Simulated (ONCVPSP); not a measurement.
**Which change was made? (Np, ONCV)**

| Property | Result |
| --- | --- |
| Element | Np |
| Generator | ONCVPSP 4.0.1 |
| Type | optimised norm-conserving Vanderbilt (ONCV) |
| Functional | PBE |
| Relativity | scalar-relativistic |
| Frozen core | [Xe] 4f14 5d10 |
| Valence charge | 15 |
| Reference configuration | 5f4 6s2 6p6 6d1 7s1 (charge +1) |
| Partial waves | 6s+7s: rc 2.45 bohr, ncon 3, nbas 7, qcut 5.6 1/bohr, 2 projectors; 6p: rc 2.20 bohr, ncon 3, nbas 7, qcut 7.1 1/bohr, 2 projectors, debl 1.7 Ha; 6d: rc 2.75 bohr, ncon 4, nbas 8, qcut 3.7 1/bohr, 2 projectors, debl 3.7 Ha; 5f: rc 1.95 bohr, ncon 4, nbas 8, qcut 10 1/bohr, 2 projectors, debl 1.8 Ha |
| Local potential | polynomial inside 1.80 bohr (lpopt 5, dvloc0 -1 Ha) |
| Core correction | polynomial model core, fcfact 0.25 |

Cutoffs, loose and tight: the cutoffs (Ha) at which the residual kinetic energy of the hardest occupied pseudo-wave falls to 1 and 0.1 mHa per electron. They do not see the model core or the augmentation charge, which bear on the density cutoff. Test errors are all-electron minus pseudo excitation energies from the reference, over the configurations 5f4 6s2 6p6 6d1 7s2; 5f4 6s2 6p6 6d1 7s0; 5f4 6s2 6p6 6d0 7s0; 5f5 6s2 6p6 6d1 7s0; variants that change the core or the reference have their own tests.

The base gives: outcome: generated; cutoff, loose: 35 Ha; cutoff, tight: 40 Ha; bound ghosts: none; GHOST(+) flags above zero: s, p; largest test error (meV): -31.

(1) After one change the result is: outcome: generated; cutoff, loose: 39 Ha; cutoff, tight: 44 Ha; bound ghosts: none; GHOST(+) flags above zero: s, p; largest test error (meV): -45. Which change was it?
A. f: rc 2.08
B. f: rc 1.56; local potential polynomial inside 1.56 bohr (lpopt 5, dvloc0 -1 Ha)
C. f: rc 2.84
D. f: rc 1.72; local potential polynomial inside 1.72 bohr (lpopt 5, dvloc0 -1 Ha)
E. f: rc 2.32

## Answers

(1) D. The others give: f: rc 2.32 → outcome: generated; cutoff, loose: 30 Ha; cutoff, tight: 34 Ha; bound ghosts: none; GHOST(+) flags above zero: s, p; largest test error (meV): -14 | f: rc 2.84 → outcome: failed: ERROR pspot: first pseudo wave function has node, program will stop | f: rc 1.56; local potential polynomial inside 1.56 bohr (lpopt 5, dvloc0 -1 Ha) → outcome: generated; cutoff, loose: 42 Ha; cutoff, tight: 47 Ha; bound ghosts: s; GHOST(+) flags above zero: p; largest test error (meV): -52 | f: rc 2.08 → outcome: generated; cutoff, loose: 33 Ha; cutoff, tight: 38 Ha; bound ghosts: none; GHOST(+) flags above zero: s, p; largest test error (meV): -21.

Run times: 6 timed runs behind this (1 unconverged or failed) lasted 2.1 to 8.8 s of wall time each (median 7.8 s), on one thread (processor not recorded).
